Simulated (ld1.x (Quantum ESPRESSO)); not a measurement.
## Which change was made? (At, TM)

ld1.x (Quantum ESPRESSO) 7.5 input, shortened:

```
&input
   title='At', zed=85., rel=1, dft='PBE', iswitch=3,
   config='[Xe] 4f14 5d10 6s2 6p5'
 /
 &inputp
   pseudotype=2, tm=.true., lloc=1,
   nlcc=.true.
 /
3
6S  1  0   2.00   0.00  1.30  1.30  0.0
5D  3  2  10.00   0.00  1.90  1.90  0.0
6P  2  1   5.00   0.00  1.65  1.65  0.0
 &test
   configts(1)='5d10 6s2 6p5'
 /
```

Cutoffs, loose and tight: the cutoffs (Ry, on a coarse ladder) from which the occupation-weighted sum of valence levels, in a spherical-Bessel basis at the reference potential, stays within 10 and 1 mRy of its value at 400 Ry. They do not see the model core or the augmentation charge, which bear on the density cutoff. Test errors are all-electron minus pseudo excitation energies from the reference, over the configurations 5d10 6s2 6p4; 5d10 6s2 6p3; 5d10 6s2 6p2; 5d10 6s1 6p5; 5d9 6s2 6p6; 5d10 6s2 6p1; 5d10 6s1 6p6; variants that change the core or the reference have their own tests.

The base gives: outcome: generated; cutoff, loose: 140 Ry; cutoff, tight: 230 Ry; bound ghosts: s; largest test error (meV): -62.

Question: After one change the result is: outcome: generated; cutoff, loose: 140 Ry; cutoff, tight: 230 Ry; bound ghosts: s; largest test error (meV): +32. Which change was it?
A. core correction none
B. core correction a·sin(br)/r model core inside 1.54 bohr
C. core correction a·sin(br)/r model core inside 1.30 bohr

Answer: B. The others give: core correction a·sin(br)/r model core inside 1.30 bohr → outcome: generated; cutoff, loose: 140 Ry; cutoff, tight: 230 Ry; bound ghosts: s; largest test error (meV): -49 | core correction none → outcome: generated; cutoff, loose: 140 Ry; cutoff, tight: 230 Ry; bound ghosts: s; largest test error (meV): +69.

Run times: 4 timed runs behind this took 1.5 to 1.6 s of wall time each, on one thread (processor not recorded).
